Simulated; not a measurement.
`C[S][SbH2]` + `O[SiH2]N[SiH3]` → `CN([SiH3])[SiH2]O` + `[SH][SbH2]`  (substitution at a C–S bond)

Program: an electronic-structure code. Geometries: PBE0-D4/def2-TZVP. ΔE: electronic, gas phase. CCSD(T)/CBS adds triple-zeta CCSD(T) − MP2 to the extrapolated MP2 energy (def2 sets, frozen cores). DFT in def2-TZVPP. B3LYP here is the variant with VWN-RPA as its local correlation; programs differ in this. def2 core potentials past Kr. For Sb outer-core shells are correlated without core-valence functions, which leaves a few kJ/mol of doubt a bond. Each species was taken in one conformer, which may not be the lowest.

Question: Is it downhill or uphill in electronic energy at CCSD(T)/CBS, and by how much? (An estimate is asked.)

Answer: Computed: Uphill: ΔE = +28.3 kJ/mol.

Question: What do these levels give: PBE0-D4, B3LYP-D4, ωB97X-V, PBE, B3LYP, MP2/def2-TZVPP, SCS-MP2/def2-TZVPP, CCSD/def2-TZVPP, HF/def2-QZVPP, MP2/def2-QZVPP, SCS-MP2/def2-QZVPP, HF/CBS(def2)? (Estimate.)

Answer: the program gave: PBE0-D4 26.4, B3LYP-D4 25.4, ωB97X-V 24.6, PBE 28.4, B3LYP 28.5, MP2/def2-TZVPP 27.9, SCS-MP2/def2-TZVPP 26.8, CCSD/def2-TZVPP 24.1, HF/def2-QZVPP 28.7, MP2/def2-QZVPP 30.3, SCS-MP2/def2-QZVPP 29.2, HF/CBS(def2) 28.6 kJ/mol.

Largest T1 diagnostic among the species: 0.013.

The D4 term adds −3.1 kJ/mol with B3LYP and −1.9 kJ/mol with PBE0; it sums over pairs of atoms, weighted by their polarisabilities, and B3LYP, whose exchange is more repulsive, gets the larger term.

Wall times of runs on species here (5 to 14 atoms): PBE0-D4/def2-TZVPP single point (4 runs), 1.4 to 10 s each on 2 to 4 threads, plus one NVIDIA H100 GPU for one of the runs; PBE0-D4/def2-TZVP vibrational analysis (2 runs), 34 s to 2.2 min each on 2 threads. They ran on various AMD EPYC and Arm Neoverse processors. The hosts and some GPUs were shared with other jobs. The program was a development build.
